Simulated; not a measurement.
Reactions of C2H4OS (`CC(O)=S`).

Isolated molecules relaxed with PBE0-D4/def2-TZVP; ΔE leaves out vibrations. CCSD(T)/CBS adds triple-zeta CCSD(T) − MP2 to the extrapolated MP2 energy (def2 sets, frozen cores). This one scheme is used for every species. Functionals use def2-TZVPP. def2 core potentials past Kr. For Ge, Sn outer-core shells are correlated without core-valence functions, which leaves a few kJ/mol of doubt a bond. Scalar relativity is left out up to krypton. Each species was taken in one conformer, which may not be the lowest.

```
                                                  reaction  PBE0-D4 (eV)  B2PLYP (eV)  ωB97M-V (eV)
`CC(O)=S` + `[CH3][GeH2][SH]` → `C[S][GeH2][CH3]` + `OC=S`          0.66         0.65          0.67
      `CC(O)=S` + `[NH2][AlH2]` → `CC(=S)[NH][AlH2]` + H₂O         -0.10        -0.04         -0.04
             `CC(O)=S` + `O[SiH3]` → `OC(=S)O[SiH3]` + CH₄         -0.22        -0.15         -0.20
        `CC(O)=S` + `[F][Sn][SH]` → `C[S][Sn][F]` + `OC=S`          0.66         0.64          0.68
```

Q: Give the CCSD(T)/CBS values in the same order. (Best estimate.)

A: The calculation gave: 0.64, -0.14, -0.11, 0.64 eV.

Largest T1 diagnostic: 0.018, for `OC=S`.

Wall-clock times of runs on species here (3 to 12 atoms): PBE0-D4/def2-TZVPP single point (12 runs), 0.2 to 3.9 s each; PBE0-D4/def2-TZVP vibrational analysis (10 runs), 0.8 s to 2.3 min each. They ran on 2 to 4 threads of various AMD EPYC, Arm Neoverse and Intel Xeon processors (where recorded). Some hosts were shared, so the times are rough. The program was a development build.
